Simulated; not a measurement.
Reactions of `CC(F)([SiH3])Br`.

Gas-phase electronic energies from the program, PBE0-D4/def2-TZVP geometries. CCSD(T)/CBS adds triple-zeta CCSD(T) − MP2 to the extrapolated MP2 energy (def2 sets, frozen cores). This one scheme is used for every species. For Br outer-core shells are correlated without core-valence functions, which leaves a few kJ/mol of doubt a bond. Scalar relativity is left out up to krypton. Each species was taken in one conformer, which may not be the lowest.

(1) Order these by ΔE at CCSD(T)/CBS, lowest first. (An estimate is asked.)
A. `CC(F)([SiH3])Br` + `O[CH2][ZnH]` → `CO[CH2][ZnH]` + `FC([SiH3])Br`
B. `CC(F)([SiH3])Br` → `FC[SiH2]CBr`
C. `CC(F)([SiH3])Br` → `FC([SiH3])CBr`
D. `CC(F)([SiH3])Br` → `FCC([SiH3])Br`
E. `CC(F)([SiH3])Br` + H₂ → `CC(F)[SiH3]` + HBr
F. `CC(F)([SiH3])Br` + `F[SiH](S)S` → `CS[SiH](F)S` + `FC([SiH3])Br`
G. `CC(F)([SiH3])Br` + `NC(O)=S` → `OC(=S)N[SiH3]` + `CC(F)Br`
H. `CC(F)([SiH3])Br` + SiH₄ → `CC(F)([SiH3])[SiH3]` + HBr

Largest T1 diagnostic: 0.016, for `NC(O)=S`.

Answers

(1) G (-74.9 kJ/mol), E (-57.5 kJ/mol), H (-20.9 kJ/mol), B (-9.2 kJ/mol), D (-0.6 kJ/mol), C (+17.4 kJ/mol), F (+31.7 kJ/mol), A (+51.5 kJ/mol).

Wall-clock times of runs on species here: PBE0-D4/def2-TZVP vibrational analysis (10 runs), 0.15 s to 3.2 min each. They ran on 2 to 4 threads of various AMD EPYC and Arm Neoverse processors (where recorded). Some shared hosts; development build.
